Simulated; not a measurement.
The structure below was handed to an optimiser as a first guess. C5H10, drawn as [CH]C(C)(C)C.

```xyz
15

C      0.4076    -0.3298     1.7003
C      1.2074    -0.4240    -0.6700
C     -0.3774     1.3929     0.0623
C     -1.1778    -0.9852    -0.1042
C      0.0169    -0.0828     0.2420
H      1.2712     0.3020     2.0014
H      2.0810     0.2207    -0.4320
H      1.5102    -1.4853    -0.5363
H      0.9392    -0.2678    -1.7373
H     -0.6818     1.5908    -0.9883
H      0.4770     2.0599     0.3092
H     -1.2278     1.6540     0.7290
H     -0.9109    -2.0561     0.0301
H     -1.4905    -0.8325    -1.1599
H     -2.0443    -0.7567     0.5538
```
Charge 0, spin multiplicity 1.

Method: PBE0-D3(BJ)/def2-TZVP, restricted.

After 7 energy evaluations the energy has fallen by 4.05 kcal/mol and the intended bonds are there. The end point (Cs): first-order saddle, 355i cm⁻¹. The lowest imaginary mode moves mainly H6, C1. The symmetry of the start probably held the run here.
Displaced along the imaginary mode, the structure relaxes by a further 2.73 kcal/mol and now the bonds are those of the previous point (now against before: C–C 1.44/1.52/1.60 against 1.47/1.53/1.54 Å; sorted bond angles differing by up to 20°; C–C–C–H torsions 26/39/44/49/54° against 51/53/57°). The end point (C1): first-order saddle, 204i cm⁻¹. The lowest imaginary mode moves mainly H9, H8, H7.
Displaced along the imaginary mode, the structure relaxes by a further 77.5 kcal/mol and now it rearranges, SMILES CC1(C)CC1. No longer counted as bonds: C2–H8 (1.09 → 2.23 Å). Newly counted as bonds: C1–C2 (2.09 → 1.50 Å), C1–H8 (2.28 → 1.08 Å). The end point (C2v): minimum.

Final geometry:
Bonds (Å): C1–C2 1.503, C1–C5 1.499, C1–H6 1.084, C1–H8 1.084, C2–C5 1.499, C2–H7 1.084, C2–H9 1.084, C3–C5 1.505, C3–H10 1.094, C3–H11 1.092, C3–H12 1.094, C4–C5 1.505, C4–H13 1.092, C4–H14 1.094, C4–H15 1.094; angles (°): C2–C1–C5 59.9, C2–C1–H6 117.9, C2–C1–H8 117.9, C5–C1–H6 118.1, C5–C1–H8 118.1, H6–C1–H8 114.4, C1–C2–C5 59.9, C1–C2–H7 117.9, C1–C2–H9 117.9, C5–C2–H7 118.1, C5–C2–H9 118.1, H7–C2–H9 114.4, C5–C3–H10 111.0, C5–C3–H11 111.3, C5–C3–H12 111.0, H10–C3–H11 107.8, H10–C3–H12 107.8, H11–C3–H12 107.8, C5–C4–H13 111.3, C5–C4–H14 111.0, C5–C4–H15 111.0, H13–C4–H14 107.8, H13–C4–H15 107.8, H14–C4–H15 107.8, C1–C5–C2 60.2, C1–C5–C3 117.8, C1–C5–C4 117.8, C2–C5–C3 117.8, C2–C5–C4 117.8, C3–C5–C4 114.7.

Another start of this set ends 2.78 kcal/mol lower at this level (C=C(C)CC; C1). At the first point, point 2: The multiplicity was held at 1; other spin states were not compared, and one may lie lower. Bonds are judged by distance (1.2 times the sum of covalent radii, 1.32 for bridging hydrogen, 1.5 where pieces are held stiffly; atoms across a flat four-ring of two O, N, S or halogen bridges, and doubly bridged s-block atoms, are not joined).
